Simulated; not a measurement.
Input (CCSD(T)/def2-SVPD):

Input:
```yaml
crystal:
  periodic: [false, false, false]
  atoms:
    - {symbol: As, position_ang: [-0.02388811, -0.04908631, -0.02812370]}
    - {symbol: H, position_ang: [-0.00211194, 1.45250692, -0.32091890]}
    - {symbol: H, position_ang: [0.79041952, 0.16734137, 1.24900104]}
basis:
  gaussian:
    orbitals: def2-SVPD
total_charge: 1
magnetization: {spin_polarized: false}
correlation: {method: ccsd_t, electrons: outside_noble_gas}
```

Output:

```
WARN dft: RAYON_NUM_THREADS=1 ignored (pool sized by the plan → 1); use --threads N
Functional definition: HF
integrals: 0.02 GiB planned
520 factors; integrals over basis functions are off by at most 1.0e-3 eV
mean field: 0.12 GiB planned
mean field evaluation 1: about -60810.0005 eV, gradient 7.9e0 eV
mean field evaluation 2: about -60810.0128 eV, gradient 7.9e0 eV
mean field evaluation 4: about -60810.2397 eV, gradient 9.5e-1 eV
mean field evaluation 8: about -60810.2434 eV, gradient 3.5e-4 eV
mean field evaluation 16: about -60810.2434 eV, gradient 3.4e-2 eV
mean field -60810.24336329 eV, -2234.7352249377 hartree, gradient 2.6e-6 eV, S^2 0.000000; 0 other end points of the search recorded, 0 dependent functions left out; unrestricted orbitals would lower it
14 core orbitals not correlated
reference -60810.24336329 eV, -2234.7352249377 hartree; 3, 3 occupied and 37, 37 virtual orbitals, 520 factors
second order -2.51919042 eV of doubles, -0.00000000 eV of singles
coupled cluster: 0.07 GiB planned
cycle   1  -3.01911217 eV  change   -5.0e-1 eV  update   5.9e-2
cycle   2  -3.24173855 eV  change   -2.2e-1 eV  update   2.5e-2
cycle   3  -3.25081822 eV  change   -9.1e-3 eV  update   7.0e-3
cycle   4  -3.25208019 eV  change   -1.3e-3 eV  update   2.2e-3
cycle   5  -3.25191088 eV  change    1.7e-4 eV  update   8.7e-4
cycle   6  -3.25177026 eV  change    1.4e-4 eV  update   2.9e-4
cycle   7  -3.25188768 eV  change   -1.2e-4 eV  update   9.2e-5
cycle   8  -3.25186356 eV  change    2.4e-5 eV  update   2.5e-5
cycle   9  -3.25185647 eV  change    7.1e-6 eV  update   6.8e-6
perturbative correction -0.06800286 eV, -0.0024990590 hartree
Total energy: -60813.56322263 eV, -2234.8572275179 hartree
```
